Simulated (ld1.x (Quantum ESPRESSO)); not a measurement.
**francium (Fr) ultrasoft: all-electron and pseudo phase curves**

ld1.x (Quantum ESPRESSO) 7.5 input, shortened:

```
&input
   title='Fr', zed=87., rel=1, dft='PZ', iswitch=3,
   config='[Rn] 5f-2 6d0 7s1 7p0'
 /
 &inputp
   pseudotype=3, tm=.true., lloc=-1, rcloc=2.70,
   nlcc=.false.,
   which_augfun='PSQ', rmatch_augfun_nc=.true.
 /
8
6S  1  0   2.00   0.00  2.25  2.45  0.0
7S  2  0   1.00   0.00  2.25  2.45  0.0
6P  2  1   6.00   0.00  3.65  4.35  0.0
7P  3  1   0.00   0.00  3.65  4.35  0.0
6D  3  2   0.00   0.00  4.10  4.65  0.0
6D  3  2   0.00   0.80  4.10  4.65  0.0
5F  4  3  -2.00   0.20  3.60  4.75  0.0
5F  4  3  -2.00   0.90  3.60  4.75  0.0
 &test
   configts(1)='6s2 6p6 6d0 7s1 7p0'
 /
```

The phase is arctan(r·u′/u) with u = r·R(r), unwrapped; energies in Ry, scanned from -4 to 5 Ry. A pole is an energy at which the radial function vanishes at the test radius. The pseudo phase is shifted by a multiple of π to meet the all-electron one at the reference energy, and phase errors are pseudo minus all-electron; the curves can meet again beyond the range given. Levels narrower than the energy grid can be missing from the lists of poles.

For each channel, where are the poles, and over which energies does the pseudopotential scatter like the atom?

| channel | radius (bohr) | reference energy (Ry) | poles, all-electron | poles, pseudo | unbroken range about the reference energy with phases within 0.05 rad | phase error 1 Ry above the reference energy (rad) |
| --- | --- | --- | --- | --- | --- | --- |
| s | 5.16 | -0.17 | 0.31, 2.63 | 0.31, 2.38, 3.86 | below 1.1 | -0.004 |
| p | 5.16 | -0.05 | -0.89, 0.90, 3.45 | -0.89, -0.76, 0.68, 3.41 | -0.7 to 0.1 | -0.115 |
| d | 5.16 | -0.02 | 0.27, 1.98, 4.79 | -2.44, 0.27, 1.96 | -2.4 to 3.0 | -0.006 |
| f | 5.16 | 0.20 | 0.61, 1.66, 3.77 | 0.60, 1.59, 4.06 | below 1.9 | -0.014 |

The ghost test of this file was not conclusive. Its overlap operator is not positive definite in a basis up to 400 Ry (lowest eigenvalue p -0.57, d -0.35), so the file is unfit for use: the generalised eigenproblem breaks down once the basis is large enough, and its test numbers describe a broken file.

Phases in the p channel:

```csv
E (Ry),all-electron,pseudo
-4.00,1.471,4.613
-3.52,1.464,4.606
-3.04,1.455,4.597
-2.56,1.444,4.586
-2.08,1.428,4.571
-1.60,1.404,4.549
-1.12,1.348,4.503
-0.64,-1.809,-1.843
-0.16,-2.077,-2.080
0.32,-4.253,-4.336
0.80,-4.680,-4.770
1.28,-4.813,-5.110
1.76,-5.067,-7.363
2.24,-7.383,-7.712
2.72,-7.743,-7.796
3.20,-7.826,-7.839
3.68,-7.877,-7.871
4.16,-7.932,-7.900
4.64,-8.045,-7.933
```

Run time: the calculation behind this took 1.4 s on one thread (processor not recorded).
